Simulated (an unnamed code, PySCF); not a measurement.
Species: C₃H₈S, charge 0, singlet. C3H8S (SMILES C(C)CS).
B3LYP-D3(BJ)/def2-TZVP minimum from the unnamed code:
```xyz
12

C     -2.4057     0.1959    -0.1095
C     -0.9818     0.3628     0.4177
C      0.0462    -0.3022    -0.4884
S      1.7678    -0.2020     0.1171
H     -2.6783    -0.8597    -0.1806
H     -3.1274     0.6822     0.5488
H     -2.5142     0.6342    -1.1043
H     -0.7434     1.4264     0.5089
H     -0.8972    -0.0589     1.4217
H     -0.0003     0.1052    -1.4992
H     -0.1489    -1.3738    -0.5657
H      1.8724     1.1370     0.0777
```

Total energies in hartree (unnamed code). UHF or UKS for unpaired electrons; spin-orbit terms are left out. Cores are frozen in correlated methods. No relativity. For partners of very few electrons the exact lower level stands in for a higher one.

```tsv
species	HF/cc-pV(T+d)Z	CCSD(T)/cc-pV(T+d)Z	HF/cc-pV(Q+d)Z	CCSD(T)/cc-pV(Q+d)Z	CCSD(T)/cc-pV(D+d)Z	CCSDT(Q)/cc-pV(D+d)Z
1: C3H8S (SMILES C(S)CC)	-515.85530	-516.65291	-515.86659	-516.70712	-516.46015	-516.46235
2: C (triplet)	-37.69157	-37.78076	-37.69331	-37.78654	-37.76038	-37.76071
3: S (triplet)	-397.50938	-397.65444	-397.51264	-397.66785	-397.60412	-397.60456
4: H (doublet)	-0.49981	-0.49981	-0.49995	-0.49995	-0.49928	-0.49928
```

**Question.** Work out the enthalpy of formation at 298 K (by atomisation, with rigid-rotor harmonic-oscillator terms from PySCF's Hessian at B3LYP-D3(BJ)/def2-TZVP and the atoms' measured values of the G2/97 table; no spin-orbit terms) in kcal/mol: take Hartree-Fock from cc-pV(Q+d)Z, extrapolate the CCSD(T) correlation energy as X^-3 (X = 3, 4), and add CCSDT(Q) - CCSD(T) in cc-pV(D+d)Z. The further terms named in the bracket sum to +1.66976 hartree. 1 hartree = 627.51 kcal/mol.

**Answer.** 
Species 1: correlation (64·(-0.84053) - 27·(-0.79761))/37 = -0.87185; step -0.00220; E1 = -515.86659 + (-0.87185) + (-0.00220) = -516.74064
Species 2: correlation (64·(-0.09323) - 27·(-0.08919))/37 = -0.09618; step -0.00033; E2 = -37.69331 + (-0.09618) + (-0.00033) = -37.78982
Species 3: correlation (64·(-0.15521) - 27·(-0.14506))/37 = -0.16262; step -0.00044; E3 = -397.51264 + (-0.16262) + (-0.00044) = -397.67570
Species 4: correlation (64·(0.00000) - 27·(0.00000))/37 = 0.00000; step +0.00000; E4 = -0.49995 + (0.00000) + (+0.00000) = -0.49995
+1·E1 -3·E2 -1·E3 -8·E4 +1.66976 = -0.02612 hartree = -16.4 kcal/mol. Measured: -16.2 kcal/mol, -67.8 kJ/mol (CRC Handbook, as tabulated in the package chemicals); atomic spin-orbit terms, which the calculations lack, would raise the computed values. The composite differs from it by -0.2 kcal/mol; core, relativistic and spin-orbit terms are not in it.
